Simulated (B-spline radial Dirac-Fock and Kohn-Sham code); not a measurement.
The Ho-like isoelectronic sequence (67 electrons), Z = 96 to 103

Calculated with a radial finite-basis atomic code, using Dirac-Fock ΔSCF + Breit + QED. Binding energies in eV, tabulated ground configurations ([Kr] 4d10 4f14 5s2 5p5 throughout). No correlation.

| ion | 2p1/2 | 3d5/2 | 4p1/2 | outermost level | NIST ionisation energy |
| --- | --- | --- | --- | --- | --- |
| Cm²⁹⁺ | 24494.7 | 4836.3 | 2304.5 | 968.9 (5p) | 950 ± 50 |
| Bk³⁰⁺ | ? | ? | ? | ? | ? |
| Cf³¹⁺ | 26053.0 | 5174.8 | 2522.7 | 1075.2 (5p) | 1050 ± 50 |
| Es³²⁺ | 26862.6 | 5348.6 | 2636.2 | 1130.4 (5p) | 1100 ± 50 |
| Fm³³⁺ | 27693.4 | 5525.3 | 2752.9 | 1187.0 (5p) | 1150 ± 60 |
| Md³⁴⁺ | 28546.3 | 5704.9 | 2872.7 | 1244.9 (5p) | 1210 ± 60 |
| No³⁵⁺ | 29421.9 | 5887.5 | 2995.7 | 1304.2 (5p) | 1260 ± 60 |
| Lr³⁶⁺ | 30320.9 | 6073.1 | 3121.9 | 1364.8 (5p) | 1320 ± 70 |

Task: Fill in the row of Bk³⁰⁺.

Result: 2p1/2 25263.9, 3d5/2 5004.1, 4p1/2 2412.1, outermost 1021.4 (5p), NIST 1000 ± 50 eV.

NIST's values are for the lowest levels; a dash marks a value that is missing or belongs to another shell. Their kind here: theoretical. Where a p, d or f shell is open in either ion the computed value averages over both j values and all terms, while the table refers to the lowest levels; that difference holds spin-orbit splitting (largest in heavy or highly charged ions), term energies where several electrons share open shells, and correlation, and it can reach 10 % or more.
